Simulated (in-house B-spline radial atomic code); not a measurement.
Cf III (Cf2+): [Ne] 3s2 (3p1/2)2 (3p3/2)3 3d10 4s2 4p6 4d10 4f14 5s2 5p6 5d10 5f10 6s2 6p6 7s1 (with a hole in an inner shell)

Level of theory: Dirac-Hartree-Fock, average of the jj configuration, Fermi nucleus of rms radius 5.84348 fm; calculated with a radial B-spline atomic code at the basis-set limit.

Effective charges: Z_r = [3n² - l(l+1)]/(2<r>) from the radius, Z_e = n√(-2ε) from the energy, and Slater's rules. Values are occupation-weighted means over j. An effective charge above Z reflects the relativistic contraction of the inner shells.

```tsv
shell	electrons	ε (eV)	<r> (bohr)	Z_r	Z_e	Slater
1s	2	-136140	0.0124	120.97	100.03	97.70
2s	2	-26360	0.05112	117.36	88.03	93.85
2p	6	-21942	0.04842	103.26	80.32	93.85
3s	2	-6927.7	0.1332	101.35	67.69	87.10
3p	5	-5778.3	0.1367	91.41	61.82	87.10
3d	10	-4495.7	0.1274	82.40	54.53	77.85
4s	2	-1909.9	0.2869	83.66	47.39	71.10
4p	6	-1489.3	0.308	74.67	41.85	71.10
4d	10	-1037	0.3205	65.53	34.92	59.85
4f	14	-606.27	0.31	58.06	26.70	48.45
5s	2	-469.44	0.5881	63.76	29.37	41.35
5p	6	-330.4	0.6573	55.53	24.64	41.35
5d	10	-172.32	0.7645	45.13	17.79	27.85
6s	2	-88.111	1.299	41.57	15.27	12.75
6p	6	-51.109	1.587	33.40	11.63	12.75
5f	10	-33.717	1.074	29.32	7.87	17.85
7s	1	-19.435	3.311	22.20	8.37	4.20
```

The least bound orbital is 7s1/2 at -19.44 eV, and it is also the most diffuse (<r> = 3.311 bohr). The part-filled 3p shell lies below the filled 6p shell in orbital energy.

For the 1s electron the small component carries 14.8 % of the norm, the zero-frequency Breit interaction raises the level by 636.8 eV, self-energy by 455.3 eV, and vacuum polarisation lowers it by 125.2 eV.

Timing: the calculation behind this took 2.1 s of wall time on one thread (processor not recorded).
